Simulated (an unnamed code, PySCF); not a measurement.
Related reaction energies, level by level

Each structure stands at its B3LYP-D3(BJ)/def2-TZVP stationary point, reached from a drawn start.

(1), ClGeH7OSi (SMILES Cl.[SiH3][O][GeH3]) (charge 0, multiplicity 1):
| atom | x (Å) | y (Å) | z (Å) |
|---|---|---|---|
| Si | 1.6298 | -0.1696 | -0.2207 |
| O | 0.0388 | 0.0667 | 0.1571 |
| Ge | -1.4837 | -0.2647 | -0.7561 |
| H | 1.9849 | 0.5943 | -1.4406 |
| H | 2.4284 | 0.3012 | 0.9283 |
| H | 1.8883 | -1.6077 | -0.4710 |
| H | -1.5266 | -1.7744 | -1.0356 |
| H | -2.6008 | 0.1990 | 0.1792 |
| H | -1.4186 | 0.5479 | -2.0580 |
| Cl | -0.6369 | 1.3130 | 2.9336 |
| H | -0.3036 | 0.7944 | 1.7836 |

(2), ClGeH7OSi (SMILES O[SiH3].[Cl][GeH3]) (charge 0, multiplicity 1):
```xyz
11

Cl    -0.632    -2.346     0.416
Ge    -2.089    -0.797    -0.133
H     -3.314    -1.562    -0.648
H     -1.432     0.048    -1.224
H     -2.386    -0.009     1.143
Si     1.849     1.025    -0.157
O      0.852     0.482     1.042
H      1.868     2.497    -0.036
H      1.341     0.644    -1.499
H      3.225     0.489    -0.017
H      0.719    -0.472     1.114
```

(3), ClGeH7OSi (SMILES [OH][GeH3].[SiH3]Cl) (charge 0, multiplicity 1, Z-matrix in Å and degrees):
```
O
H 1 0.9639
Ge 1 1.7974 2 112.12
H 3 1.5324 1 103.91 2 -177.67
H 3 1.5404 4 111.60 1 -118.07
H 3 1.5408 4 111.64 5 -123.83
Cl 2 2.6356 1 125.39 3 90.62
Si 7 2.0821 2 81.72 1 24.41
H 8 1.4711 7 108.81 2 55.02
H 8 1.4725 9 112.33 7 120.35
H 8 1.4773 9 110.57 10 123.32
```

```
step              quantity  PBE/def2-TZVPPD (kcal/mol)  r2SCAN/def2-TZVPPD (kcal/mol)  B3LYP-D3(BJ)/def2-TZVPPD (kcal/mol)  PBE0/def2-TZVPPD (kcal/mol)  wB97M-V/def2-TZVPPD (kcal/mol)  CCSD(T)/def2-TZVPPD (kcal/mol)
---------  ---------------  --------------------------  -----------------------------  -----------------------------------  ---------------------------  ------------------------------  ------------------------------
(1) → (2)  reaction energy                       -8.09                          -7.56                                -7.11                        -8.43                           -7.86                           -5.62
(1) → (3)  reaction energy                        2.09                           3.09                                 4.13                         2.42                            2.83                            4.55
(2) → (3)  reaction energy                       10.18                          10.65                                11.24                        10.85                           10.68                           10.17
```

Right side less left side. No zero-point or thermal terms; no spin–orbit coupling. One arrangement of each flexible species, with no search for the lowest. No counterpoise correction.

Frozen-core correlation throughout. In cc and def2 sets filled d and f shells under p-block atoms count as core.

Programs: unnamed code (Gaussian orbitals); PySCF for the D3/D4 terms. No computed number here is a measurement.

At CCSD(T)/def2-TZVPPD the steps run from -5.62 ((1) → (2)) to 10.17 kcal/mol ((2) → (3)); 1 of 3 are downhill as written. PBE/def2-TZVPPD, r2SCAN/def2-TZVPPD, B3LYP-D3(BJ)/def2-TZVPPD, PBE0/def2-TZVPPD, wB97M-V/def2-TZVPPD give the same order. Counted from CCSD(T)/def2-TZVPPD, which is the highest level that all steps share and no exact value, the absolute differences over these 3 steps have mean and median 1.65 and 2.46 (PBE/def2-TZVPPD), 1.29 and 1.46 (r2SCAN/def2-TZVPPD), 0.99 and 1.06 (B3LYP-D3(BJ)/def2-TZVPPD), 1.87 and 2.13 (PBE0/def2-TZVPPD), 1.49 and 1.72 (wB97M-V/def2-TZVPPD) kcal/mol; B3LYP-D3(BJ)/def2-TZVPPD lies nearest by the mean. The largest difference of PBE/def2-TZVPPD itself is at (1) → (2), -2.47 kcal/mol; PBE0/def2-TZVPPD lies further still from CCSD(T)/def2-TZVPPD on that step.

The steps were written down ahead of the runs, not picked by their results: 3 of 3 stand here.

The unnamed code is a quantum-chemistry and plane-wave program.
